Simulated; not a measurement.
Reactions of C4H3F3 (`FC=CC=C(F)F`).

Computed with an electronic-structure code on PBE0-D4/def2-TZVP structures; ΔE is electronic, products minus reactants. CCSD(T)/CBS is the MP2 limit (def2-TZVPP, def2-QZVPP) plus CCSD(T) − MP2 in def2-TZVPP, frozen cores. This one scheme is used for every species. Double bonds are as drawn, so ΔE can hold a change between cis and trans. Functionals use def2-TZVPP. For Br outer-core shells are correlated without core-valence functions, which leaves a few kJ/mol of doubt a bond. Scalar relativity is left out up to krypton. Each species was taken in one conformer, which may not be the lowest.

```tsv
reaction	r2SCAN-D4 (kJ/mol)	PBE0-D4 (kJ/mol)
`F/C=C\C=C(F)F` → `FC1=CC(F)(F)C1`	18	3
`F/C=C\C=C(F)F` → `C=C(F)C=C(F)F`	0	2
`F/C=C\C=C(F)F` + HBr → `F/C=C/Br` + `C=C(F)F`	59	57
`F/C=C\C=C(F)F` + H₂ → `C=CC=C(F)F` + H–F	-79	-88
`F/C=C\C=C(F)F` → `FC1=CCC1(F)F`	33	17
```

Problem. Give the CCSD(T)/CBS values in the same order. (Estimate.)

Solution. The program gave: 4, 4, 52, -100, 17 kJ/mol.

Largest T1 diagnostic: 0.013, for `F/C=C\C=C(F)F`.

Wall-clock times of runs on species here (2 to 10 atoms): CCSD(T)/def2-QZVPP single point (3 runs), 0.15 to 6.5 s each on 2 threads; CCSD(T)/def2-TZVPP single point (10 runs), 0.1 s to 6.3 min each on 2 to 4 threads. They ran on AMD EPYC 7R13 or Arm Neoverse V1 (where recorded). Some hosts were shared, and the program was a development build.
